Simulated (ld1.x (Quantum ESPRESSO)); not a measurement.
# Sn: what ld1.x (Quantum ESPRESSO) 7.5 does with a changed input

Command:

```bash
ld1.x < Sn.in > Sn.out
```

Input:

```
&input
   title='Sn', zed=50., rel=1, dft='PZ', iswitch=3,
   config='[Kr] 4d10 5s2 5p2',
   nld=3, rlderiv=2.45, eminld=-4.0, emaxld=5.0, deld=0.02
 /
 &inputp
   pseudotype=4, tm=.true., lloc=-1, rcloc=0.95,
   nlcc=.true., rcore=1.10,
   file_pseudopw='Sn.UPF', file_wfcaegen='ae.wfc', file_wfcncgen='nc.wfc', file_beta='beta', file_chi='chi', file_wfcusgen='us.wfc'
 /
6
5S  1  0   2.00   0.00  1.75  2.15  0.0
5S  1  0   0.00  -0.30  1.75  2.15  0.0
5P  2  1   2.00   0.00  1.80  2.25  0.0
5P  2  1   0.00   0.70  1.80  2.25  0.0
4D  3  2  10.00   0.00  0.85  1.10  0.0
4D  3  2   0.00  -0.05  0.85  1.10  0.0
 &test
   configts(1)='4d10 5s2 5p2'
 /
```

This is an input that runs to its end, with one change: pseudotype changed from 3 to 4. The unchanged file is no sound one. Note: ghost state, extra bound levels that the all-electron valence spectrum of the same l lacks: p at -393.4 eV (s not tested). A true bound ghost makes a file unfit for plane-wave use. Its overlap operator is not positive definite in a basis up to 400 Ry (lowest eigenvalue s -0.04), so the file is unfit for use: the generalised eigenproblem breaks down once the basis is large enough, and its test numbers describe a broken file.

Task: How does the run end?

Result: The program refuses the input: "ld1_readin: specify correct pseudotype".

```
Program LD1 v.7.5

 %%%%%%%%%%%%%%%%%%%%%%%%%%%%%%%%%%%%%%%%%%%%%%%%%%%%%%%%%%%%%%%%%%%%%%%%%%%%%%
     Error in routine ld1_readin (1):
     specify correct pseudotype
 %%%%%%%%%%%%%%%%%%%%%%%%%%%%%%%%%%%%%%%%%%%%%%%%%%%%%%%%%%%%%%%%%%%%%%%%%%%%%%

     stopping ...
```
